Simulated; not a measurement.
Program: an electronic-structure code.

Input:

```yaml
crystal:
  periodic: [false, false, false]
  atoms:
    - { symbol: Mg, position_ang: [-0.1198, -1.0491, 0.821] }
    - { symbol: O, position_ang: [0.4279, 1.1554, -0.006] }
    - { symbol: C, position_ang: [1.5525, 1.9667, -0.1182] }
    - { symbol: C, position_ang: [-2.0019, -1.5346, 1.5948] }
    - { symbol: H, position_ang: [0.4302, 0.2756, -0.9366] }
    - { symbol: "N", position_ang: [0.3534, -0.8851, -1.603] }
    - { symbol: H, position_ang: [1.6223, 2.6302, 0.7505] }
    - { symbol: H, position_ang: [2.4805, 1.3794, -0.1799] }
    - { symbol: H, position_ang: [1.482, 2.5904, -1.0222] }
    - { symbol: H, position_ang: [-2.3948, -0.6762, 2.1321] }
    - { symbol: H, position_ang: [-2.0225, -2.4053, 2.2415] }
    - { symbol: H, position_ang: [-2.6194, -1.7217, 0.7198] }
    - { symbol: H, position_ang: [1.2131, -0.9746, -2.1305] }
    - { symbol: H, position_ang: [-0.4036, -0.751, -2.2634] }
magnetization:
  spin_polarized: true
basis:
  gaussian: { orbitals: "6-31G" }
hamiltonian:
  xc: b3lyp
md:
  timestep: 0.5
  n_steps: 25
  ensemble: nve
  temperature: 300.0
  initial_velocities: maxwell_boltzmann
  seed: 222299
  masses: [{ species: Mg, mass: 0.0 }]
```

Run as:

```bash
$ dft run input.yaml --threads 1 --pin off --max-ram 2048MiB --backend cpu --events-out ev --progress --plain --runs-dir out
```

Q: What happens when this is run?

A: The program refused the input.

```
Error: invalid value for `md.masses[].mass`: must be finite and > 0; got 0 u
```

Timing: the B3LYP/6-31G dynamics run behind this (14 atoms in its input) lasted 0.02 s of wall time on one thread of Arm Neoverse V1. The host was shared, and the program was a development build.
